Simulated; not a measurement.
Values are calculated unless marked as measured or tabulated.
Cm4+, configuration [Xe] 4f14 5d10 5f6 6s1.5 6p6 6d0.5 (fractional occupations, a model configuration).

Code: a radial shooting solver on a logarithmic mesh with Libxc functionals. Model: Dirac Kohn-Sham, LDA (Slater exchange, Perdew-Wang correlation), spin-unpolarised, spherical densities, finite nucleus; open shells fill j = l - 1/2 first; Fermi nuclear charge, rms radius 5.8153 fm.

Energy parts (eV):
total: -852266.73
kinetic: 1067291.91
electron-nucleus: -2217808.47
Hartree: 311887.11
exchange-correlation: -13637.28

Orbitals (lengths in bohr, moments of r in powers of bohr; r(max) is where P^2 peaks):
| orbital | occ. | eigenvalue (eV) | r(max) | <r^2> | <r^4> |
|---|---|---|---|---|---|
| 1s1/2 | 2 | -128311.7 | 0.007518 | 0.0002322 | 1.564e-07 |
| 2s1/2 | 2 | -24399.38 | 0.04549 | 0.003394 | 0.00002073 |
| 2p1/2 | 2 | -23601.27 | 0.03202 | 0.002311 | 0.00001165 |
| 2p3/2 | 4 | -18867.18 | 0.04149 | 0.003470 | 0.00002370 |
| 3s1/2 | 2 | -6277.570 | 0.1287 | 0.02199 | 0.0007361 |
| 3p1/2 | 2 | -5905.624 | 0.1187 | 0.01963 | 0.0006172 |
| 3p3/2 | 4 | -4802.851 | 0.1374 | 0.02570 | 0.001034 |
| 3d3/2 | 4 | -4208.380 | 0.1052 | 0.01917 | 0.0006464 |
| 3d5/2 | 6 | -3989.979 | 0.1101 | 0.02077 | 0.0007473 |
| 4s1/2 | 2 | -1672.149 | 0.2857 | 0.1010 | 0.01462 |
| 4p1/2 | 2 | -1500.904 | 0.2810 | 0.1001 | 0.01468 |
| 4p3/2 | 4 | -1206.930 | 0.3169 | 0.1267 | 0.02334 |
| 4d3/2 | 4 | -933.1461 | 0.3039 | 0.1246 | 0.02384 |
| 4d5/2 | 6 | -879.8547 | 0.3140 | 0.1328 | 0.02702 |
| 4f5/2 | 6 | -519.0134 | 0.2639 | 0.1232 | 0.02668 |
| 4f7/2 | 8 | -504.6197 | 0.2683 | 0.1272 | 0.02832 |
| 5s1/2 | 2 | -414.1766 | 0.5862 | 0.4211 | 0.2480 |
| 5p1/2 | 2 | -345.0433 | 0.5999 | 0.4520 | 0.2906 |
| 5p3/2 | 4 | -271.2380 | 0.6729 | 0.5723 | 0.4663 |
| 5d3/2 | 4 | -169.2661 | 0.7184 | 0.7032 | 0.7404 |
| 5d5/2 | 6 | -158.1957 | 0.7418 | 0.7527 | 0.8495 |
| 6s1/2 | 1.5 | -95.9225 | 1.224 | 1.945 | 5.345 |
| 6p1/2 | 2 | -74.6107 | 1.320 | 2.348 | 7.946 |
| 6p3/2 | 4 | -61.2755 | 1.504 | 3.060 | 13.45 |
| 5f5/2 | 6 | -48.3224 | 0.9007 | 1.519 | 4.263 |
| 5f7/2 | 0 | -46.7740 | 0.9174 | 1.588 | 4.675 |
| 6d3/2 | 0.5 | -35.9488 | 1.886 | 5.138 | 39.28 |
| 6d5/2 | 0 | -34.6332 | 1.954 | 5.488 | 44.63 |

The highest occupied level is 6d3/2 at -35.949 eV. The configuration is held as typed, so some empty levels lie below it. The electron density at the nucleus is 8.631e+06 e/bohr^3. The density falls to 0.001 e/bohr^3 at r = 3.40 bohr. Summed over all electrons, <r^2> = 47.27 bohr^2, which gives a Langevin (diamagnetic) susceptibility term of -37.4 x 10^-6 cm^3/mol.

Time and hardware: the run behind this took 0.22 s on one thread (processor not recorded).
